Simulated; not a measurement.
The numbers below are computed, except where a source is named.
All-electron atom: Cr V in [Ar] 3d2.

Code: a radial shooting solver on a logarithmic mesh with Libxc functionals. Model: scalar-relativistic Kohn-Sham, PBEsol, spin-polarised, spherical densities, finite nucleus; open shells are filled with parallel spins first; Fermi nuclear charge, rms radius 3.6452 fm.

Energy parts (hartree):
part                       energy
total                 -1045.75055
kinetic                1056.37300
electron-nucleus      -2452.16152
Hartree                 395.87294
exchange-correlation    -45.83495

Orbitals (lengths in bohr, moments of r in powers of bohr; r(max) is where P^2 peaks):
orbital  occ.  eigenvalue (hartree)   r(max)      <r>   <1/r>
1s down     1             -218.1214  0.04164  0.06360   23.86
1s up       1             -218.1211  0.04164  0.06361   23.86
2s up       1             -26.81604   0.2438   0.2935   5.044
2s down     1             -26.77602   0.2437   0.2932   5.050
2p up       3             -22.90882   0.1979   0.2602   4.946
2p down     3             -22.87818   0.1978   0.2599   4.951
3s up       1              -4.91134   0.7681   0.8753   1.614
3s down     1              -4.81662   0.7688   0.8771   1.609
3p up       3              -3.83777   0.7828   0.9160   1.496
3p down     3              -3.74456   0.7839   0.9190   1.490
3d up       2              -2.16976   0.7622    1.014   1.243
3d down     0              -2.07838   0.7667    1.026   1.233
4s up       0              -1.50015    2.035    2.211  0.6100
4s down     0              -1.45542    2.051    2.228  0.6038
4p up       0              -1.22830    2.255    2.451  0.5473

The highest occupied level is 3d up at -59.042 eV. The spin density at the nucleus is -0.613 e/bohr^3 (1s -0.016, 2s -1.114, 3s 0.517). For comparison, the ionisation energy in NIST's Atomic Spectra Database is 69.46 eV (semi-empirical). In exact Kohn-Sham theory the highest level is minus the ionisation energy, but local and semilocal functionals leave it too shallow, through self-interaction and a potential that decays too fast; potentials with the right tail come closer. Summed over all electrons, <r^2> = 10.89 bohr^2, which gives a Langevin (diamagnetic) susceptibility term of -8.62 x 10^-6 cm^3/mol.

The calculation behind this took 0.13 s of wall time on one thread (processor not recorded).
